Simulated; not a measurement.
The gradient vanishes at this geometry of CH2F (point group Cs).

```xyz
4

C      0.0426     0.1320    -0.0846
F     -0.5551    -0.0341     1.1041
H     -0.5972    -0.0490    -0.9389
H      1.1098    -0.0489    -0.0806
```
Charge 0, spin multiplicity 2.

Q: Is this stationary point a minimum or a saddle point for frozen-core CCSD(T)/def2-TZVP, unrestricted? Give the evidence from the Hessian.

A: Minimum. Modes (cm⁻¹): 615, 1186, 1194, 1482, 3140, 3294. At this point <S²> of the reference = 0.76.
